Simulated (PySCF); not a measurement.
# Correlation energy of Po⁺ (polonium, charge +1)

[Xe] 4f14 5d10 6s2 6p3, high-spin 4S determinant. All numbers are calculated (PySCF 2.14, scalar relativity through the core potential, in aug-cc-pVDZ-PP with ECP60MDF (5s4p3d, 32 functions)). Frozen: 5s2 5p6 5d10; 5 electrons correlated.

MP2 pair energies summed by pair of shells (mhartree):

| pair | energy | share (%) |
| --- | --- | --- |
| 6s-6p | -24.68 | 65.1 |
| 6p-6p | -8.99 | 23.7 |
| 6s-6s | -4.25 | 11.2 |

Total MP2 correlation energy: -37.92 mhartree.

Same-spin part -10.94 and opposite-spin part -26.99 mhartree; SCS-MP2 scales them by 1/3 and 6/5 to -36.03 mhartree.

| level | correlation energy (mhartree) |
| --- | --- |
| CCSD | -47.54 |
| (T) | -0.44 |
| CCSD(T) | -47.98 |

Diagnostics: T1 = 0.0040, D1 = 0.0073, largest double amplitude 0.036.

Spin-orbit coupling is strong in this species (close to jj coupling), so the high-spin LS determinant is a model state, not a physical level.

Cost of the coupled-cluster step: 0.08 s of wall time on 1 thread of AMD EPYC 9R45 96-Core Processor (shared host), for 5 correlated electrons.

Spin-orbit coupling is strong in this species, so the high-spin LS determinant is a model state.
